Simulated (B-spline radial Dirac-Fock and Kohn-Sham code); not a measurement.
Binding energies of Rn³⁹⁺

System: radon as Rn³⁹⁺ in the configuration [Kr] 4d10 4f1; nuclear rms radius 5.6915 fm (A = 222).

Calculated with a radial finite-basis atomic code, using Dirac-Fock ΔSCF + Breit + QED. No correlation. Energies are counted from the vacuum level.

All terms are in eV, carry their sign (relaxation lowers the binding energy) and add up to the binding energy; ⟨r⟩ is the mean radius of the orbital in the initial state.

| subshell | −ε (Koopmans) | relaxation | Breit | self-energy | vacuum polarisation | binding energy | ⟨r⟩ (bohr) |
| --- | --- | --- | --- | --- | --- | --- | --- |
| K (1s) | 100703.9 | -72.40 | -380.87 | -261.14 | 59.33 | 100048.8 | 0.015 |
| L1 (2s) | 19827.8 | -33.15 | -46.48 | -40.82 | 8.84 | 19716.2 | 0.063 |
| L2 (2p1/2) | 19106.3 | -38.43 | -76.33 | -2.34 | 0.78 | 18990.0 | 0.051 |
| L3 (2p3/2) | 16353.3 | -33.62 | -43.31 | -3.58 | -0.28 | 16272.5 | 0.060 |
| M1 (3s) | 6151.9 | -10.82 | -9.50 | -9.68 | 2.07 | 6124.0 | 0.161 |
| M2 (3p1/2) | 5829.0 | -11.93 | -15.65 | -0.79 | 0.20 | 5800.9 | 0.152 |
| M3 (3p3/2) | 5190.6 | -10.17 | -8.49 | -0.95 | -0.08 | 5170.9 | 0.169 |
| M4 (3d3/2) | 4676.2 | -12.67 | -7.02 | 0.64 | -0.09 | 4657.0 | 0.146 |
| M5 (3d5/2) | 4543.9 | -12.01 | -4.74 | 0.29 | -0.09 | 4527.3 | 0.151 |
| N1 (4s) | 2579.4 | -1.96 | -2.75 | -2.88 | 0.62 | 2572.4 | 0.337 |
| N2 (4p1/2) | 2434.0 | -2.09 | -4.44 | -0.23 | 0.06 | 2427.4 | 0.334 |
| N3 (4p3/2) | 2244.2 | -1.72 | -2.33 | -0.28 | -0.03 | 2239.9 | 0.360 |
| N4 (4d3/2) | 2009.3 | -1.92 | -1.80 | 0.18 | -0.03 | 2005.8 | 0.351 |
| N5 (4d5/2) | 1971.2 | -1.77 | -1.15 | 0.08 | -0.03 | 1968.3 | 0.359 |
| N6,7 (4f) | 1703.2 | -2.13 | -0.17 | 0.13 | -0.02 | 1701.0 | 0.334 |

For the deepest level, K (1s), the Breit terms make up -0.381 % of the binding energy, QED -0.202 % and orbital relaxation -0.072 %.

Going to the tabulated ground configuration of the next ion removes an electron from N6,7 (4f), computed at 1701.0 eV. NIST lists 1720 ± 90 eV as the ionisation energy of this species (theoretical), +18.97 eV from the computed value, within the stated uncertainty.
